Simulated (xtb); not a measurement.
H4Sn, singlet, at a GFN2-xTB geometry (such geometries of metal compounds can be far from the true shape).

Input for xtb:
```
$ xtb mol.xyz --gfn 2 --opt --json

# file mol.xyz
5

Sn     0.00000000    -0.00000000    -0.00000000
H     -1.09244291     1.12690418    -0.47060308
H      0.23178506    -1.07625557    -1.21357383
H     -0.56018288    -0.78368680     1.32545915
H      1.42084073     0.73303819     0.35871776
```

What HOMO-LUMO gap does xtb 6.7.1 with GFN2-xTB give?

8.38 eV

What total energy at the end of the optimisation does GFN2-xTB give?

-4.1055 Eh

Give the dipole moment at the level GFN2-xTB.

0.00 D
